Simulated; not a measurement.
C2H3ClF2Si (`C=C[Si](F)(F)Cl`), relaxed with RKS PBE0-D4/def2-TZVP from a PBE-D4/def2-SVP geometry. The force threshold is 0.005 eV/Å; the program also tests the step.

The species carries charge 0 and has multiplicity 1.

Start:

```xyz
9

C    -1.546    0.229   -0.253
C    -0.253    0.489   -0.536
Si    1.115   -0.392    0.330
F     0.488   -1.424    1.418
F     2.007   -1.275   -0.700
Cl    2.392    0.892    1.297
H    -2.372    0.753   -0.764
H    -1.831   -0.521    0.505
H    -0.001    1.250   -1.296
```

```
        step  energy (eV)  largest force (eV/Å)  largest move (Å)
           1  -27950.5245                 1.392             0.000
           2  -27950.6048                 0.840             0.037
           3  -27950.6287                 0.100             0.029
4 (rejected)  -27950.6269                 0.205             0.021
           5  -27950.6296                 0.024             0.011
           6  -27950.6297                 0.024             0.007
           7  -27950.6298                 0.008             0.015
           8  -27950.6298                 0.004             0.002
```

End:

```xyz
9

C    -1.532    0.236   -0.245
C    -0.255    0.467   -0.535
Si    1.106   -0.399    0.325
F     0.513   -1.421    1.377
F     1.994   -1.232   -0.683
Cl    2.345    0.875    1.299
H    -2.338    0.755   -0.754
H    -1.825   -0.483    0.514
H    -0.008    1.200   -1.300
```

It took 34 s on 4 threads of a server CPU on a shared host, with 0.62 GiB of host memory at the peak.
